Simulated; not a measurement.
All-electron atom: the plutonium ion Pu8+ in [Hg] 5f3 6p3. Method: scalar-relativistic Kohn-Sham, LB94 model potential, spin-polarised, spherical densities, finite nucleus; open shells are filled with parallel spins first (spin-orbit coupling, left out, can overturn this in heavy ions); Fermi nuclear charge, rms radius 5.8948 fm; computed with a radial shooting solver on a logarithmic mesh with Libxc functionals.

Unscreened Slater integrals over Kohn-Sham orbitals (hartree). They are taken over the spin-up orbitals.

integral      value
F0(5f,5f)   0.81508
F2(5f,5f)   0.41899
F4(5f,5f)   0.27792
F6(5f,5f)   0.20555
F0(5f,6p)   0.66055
F2(5f,6p)   0.30149
G2(5f,6p)   0.18313
G4(5f,6p)   0.14118
F0(5f,6s)   0.73215
G3(5f,6s)   0.22734
F0(5f,5d)   0.91942
F2(5f,5d)   0.45357
F4(5f,5d)   0.29699
G1(5f,5d)   0.54742
G3(5f,5d)   0.34093
G5(5f,5d)   0.24432
F0(6p,6p)   0.58831
F2(6p,6p)   0.32549
F0(6p,6s)   0.62823
G1(6p,6s)   0.40026
F0(6p,5d)   0.70425
F2(6p,5d)   0.25441
G1(6p,5d)  0.076372
G3(6p,5d)  0.074631
F0(6s,6s)   0.68339
F0(6s,5d)   0.79514
G2(6s,5d)   0.14204
F0(5d,5d)    1.0841
F2(5d,5d)   0.57580
F4(5d,5d)   0.39328

Derived for the open shells (J is the average intra-shell exchange parameter used in DFT+U). 5f: F4/F2 = 0.663, F6/F2 = 0.491, J = (286 F2 + 195 F4 + 250 F6)/6435 = 0.03503 hartree. 6p: J = F2/5 = 0.06510 hartree.

Run time: the calculation behind this took 0.64 s of wall time on one thread (processor not recorded).
